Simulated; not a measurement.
`[SiH3][GaH][SH]` + `B/C=C\[SiH](N)F` → `B/C=[CH]\[GaH][SiH3]` + `N[SiH](F)S`  (redistribution)

Gas-phase electronic energies from the program, PBE0-D4/def2-TZVP geometries. CCSD(T)/CBS is the MP2 limit (def2-TZVPP, def2-QZVPP) plus CCSD(T) − MP2 in def2-TZVPP, frozen cores. Double bonds are as drawn, so ΔE can hold a change between cis and trans. Functionals use def2-TZVPP. B3LYP here is the variant with VWN-RPA as its local correlation; programs differ in this. For Ga outer-core shells are correlated without core-valence functions, which leaves a few kJ/mol of doubt a bond. Scalar relativity is left out up to krypton. Each species was taken in one conformer, which may not be the lowest.

(1) Is it downhill or uphill in electronic energy at CCSD(T)/CBS, and by how much? (Best estimate.)

(2) What do these levels give: PBE-D4, r2SCAN-D4, B3LYP-D4, ωB97M-V, B2PLYP, B3LYP, HF/def2-TZVPP, MP2/def2-TZVPP, CCSD/def2-TZVPP, CCSD(T)/def2-TZVPP, MP2/CBS(def2), CCSD/CBS(def2)? (An estimate is asked.)

Largest T1 diagnostic among the species: 0.014.

Results:

(1) The program gave: Uphill: ΔE = +7.9 kcal/mol.

(2) The calculation gave: PBE-D4 7.4, r2SCAN-D4 7.5, B3LYP-D4 9.3, ωB97M-V 7.9, B2PLYP 8.9, B3LYP 10.0, HF/def2-TZVPP 11.9, MP2/def2-TZVPP 6.9, CCSD/def2-TZVPP 8.2, CCSD(T)/def2-TZVPP 7.5, MP2/CBS(def2) 7.2, CCSD/CBS(def2) 8.5 kcal/mol.

In def2-TZVPP, CCSD(T) changes the Hartree–Fock value by −4.4 kcal/mol (the triples alone add −0.6 kcal/mol) and MP2 changes it by −5.0 kcal/mol.

Wall times of runs on species here (8 to 13 atoms): PBE-D4/def2-TZVPP single point (4 runs), 2.7 to 6 s each on 2 to 4 threads, plus one NVIDIA H100 GPU for one of the runs; PBE0-D4/def2-TZVP vibrational analysis (2 runs), 95 s to 2.4 min each on 2 threads. They ran on various AMD EPYC, Arm Neoverse and Intel Xeon processors. The hosts and some GPUs were shared, and the program was a development build.
